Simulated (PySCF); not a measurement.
Isomers of C6H10F2, mass 120.075 u with the commonest isotopes. Method: B3LYP/def2-SVPD in PySCF (dipole) on a GFN2-xTB geometry, gas phase. One conformer each, none proved a minimum here; rigid rotors.

Question: Order these by rotational constant A, smallest first.
A. `[F:1][C:2]1([F:3])[CH2:4][CH2:5][CH2:6][CH2:7][CH2:8]1` with F1–C2–C4–C5 69°, C2–C4–C5–C6 56°, C4–C5–C6–C7 -59°, C5–C6–C7–C8 59°
B. `[CH3:1][CH2:2][CH2:3]/[C:4]([F:5])=[C:6](\[CH3:7])[F:8]` with C1–C2–C3–C4 180°, C2–C3–C4–F5 -80°
C. `[F:1][C@@H:2]1[CH2:3][CH2:4][CH2:5][C@@H:6]([F:7])[CH2:8]1` with F1–C2–C3–C4 -179°, C2–C3–C4–C5 59°, C3–C4–C5–C6 -57°, C4–C5–C6–F7 -66°

Answer: C (2999 MHz), A (3222 MHz), B (3404 MHz).

Question: Order these by out-of-plane moment Σ m c² = (Ia + Ib − Ic)/2, smallest first.
A. `[F:1][C@@H:2]1[CH2:3][CH2:4][CH2:5][C@@H:6]([F:7])[CH2:8]1` with F1–C2–C3–C4 -179°, C2–C3–C4–C5 59°, C3–C4–C5–C6 -57°, C4–C5–C6–F7 -66°
B. `[F:1][C:2]1([F:3])[CH2:4][CH2:5][CH2:6][CH2:7][CH2:8]1` with F1–C2–C4–C5 69°, C2–C4–C5–C6 56°, C4–C5–C6–C7 -59°, C5–C6–C7–C8 59°
C. `[CH3:1][CH2:2][CH2:3]/[C:4]([F:5])=[C:6](\[CH3:7])[F:8]` with C1–C2–C3–C4 180°, C2–C3–C4–F5 -80°

Answer: C (21.29 u·Å²), A (39.18 u·Å²), B (55.30 u·Å²).

Question: Order these by rotational constant B, smallest first.
A. `[F:1][C:2]1([F:3])[CH2:4][CH2:5][CH2:6][CH2:7][CH2:8]1` with F1–C2–C4–C5 69°, C2–C4–C5–C6 56°, C4–C5–C6–C7 -59°, C5–C6–C7–C8 59°
B. `[F:1][C@@H:2]1[CH2:3][CH2:4][CH2:5][C@@H:6]([F:7])[CH2:8]1` with F1–C2–C3–C4 -179°, C2–C3–C4–C5 59°, C3–C4–C5–C6 -57°, C4–C5–C6–F7 -66°
C. `[CH3:1][CH2:2][CH2:3]/[C:4]([F:5])=[C:6](\[CH3:7])[F:8]` with C1–C2–C3–C4 180°, C2–C3–C4–F5 -80°

Answer: C (1101 MHz), B (1716 MHz), A (1761 MHz).

| SMILES | point group | Ia (u·Å²) | Ib (u·Å²) | Ic (u·Å²) | κ | μa (D) | μb (D) | μc (D) |
| --- | --- | --- | --- | --- | --- | --- | --- | --- |
| CCC/C(F)=C(\C)F | C1 | 148.45 | 459.09 | 564.97 | -0.84 | 1.98 | 2.47 | 0.54 |
| FC1(F)CCCCC1 | Cs | 156.86 | 286.99 | 333.26 | -0.71 | 2.61 | 0.00 | 0.88 |
| F[C@@H]1CCC[C@@H](F)C1 | C1 | 168.52 | 294.59 | 384.76 | -0.52 | 1.36 | 1.30 | 1.31 |

Cost: 3 timed runs behind this (TDDFT B3LYP/def2-SVPD; inputs of 18 atoms) took 54 to 93 s of wall time each, on one thread (processor not recorded).
